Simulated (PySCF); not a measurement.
NICS in isomers of C6H8N2.

NICS is the negative of the GIAO shielding at a point without a nucleus: at the ring centre (0) and 1 Å above and below it (1); zz is the component along the ring normal. Level: GIAO PBE0/pcSseg-1 (PySCF, non-relativistic, gas phase) on the GFN2-xTB geometries, one conformer each. Atom numbers follow the mapped SMILES.

Question: Order these rings by mean NICS(1)zz, lowest (most negative) first (ppm).
A. ring C1–C2–N3–C7–N8 in `[cH:1]1[cH:2][n:3]([CH:4]2[CH2:5][CH2:6]2)[cH:7][n:8]1`
B. ring C3–C4–C5–C8 in `[H]/[N:7]=[CH:6]\[C@H:5]1[CH:4]=[C:3]([N:2]=[CH2:1])[CH2:8]1`
C. ring C3–C4–C5–C6–N7–C8 in `[CH3:1][NH:2][c:3]1[cH:4][cH:5][cH:6][n:7][cH:8]1`
D. ring C1–C2–N3–N4–C8 in `[cH:1]1[cH:2][n:3][n:4]([CH:5]2[CH2:6][CH2:7]2)[cH:8]1`

Answer: D (-30.7), A (-29.7), C (-25.6), B (-1.3).

| SMILES | ring | NICS(0) | NICS(1) | NICS(1)zz | HOMA | rms pucker (Å) | ring atoms with four or more neighbours |
| --- | --- | --- | --- | --- | --- | --- | --- |
| c1cnn(C2CC2)c1 | 5-membered ring with 2 N; formal bonds all aromatic | -13.4 | -12.0 | -30.7 | 0.97 | 0.00 | 0 |
| c1cn(C2CC2)cn1 | 5-membered ring with 2 N; formal bonds all aromatic | -12.9 | -11.1 | -29.7 | 0.91 | 0.00 | 0 |
| CNc1cccnc1 | 6-membered ring with N; formal bonds all aromatic | -7.2 | -10.3 | -25.6 | 0.98 | 0.00 | 0 |
| [H]/N=C\[C@H]1C=C(N=C)C1 | 4-membered carbocycle; formal bonds 1 double, 3 single | -1.6 | -2.6 | -1.3 | – | 0.01 | 2 |

NICS(0) gives the same order. The isotropic NICS(1) gives the same order. HOMA uses Krygowski's 1993 parameters; it is left out where a ring has a four-coordinate atom, a triple bond, no multiple bond or a kind of bond without parameters. NICS(1) and NICS(1)zz are means over the two faces.

Cost: 4 timed runs behind this (PBE0/pcSseg-1 NMR shielding; inputs of 16 atoms) took 20 to 52 s of wall time each, on one thread of Arm Neoverse N1 or Arm Neoverse V1 (where recorded). Some hosts were shared with other jobs.
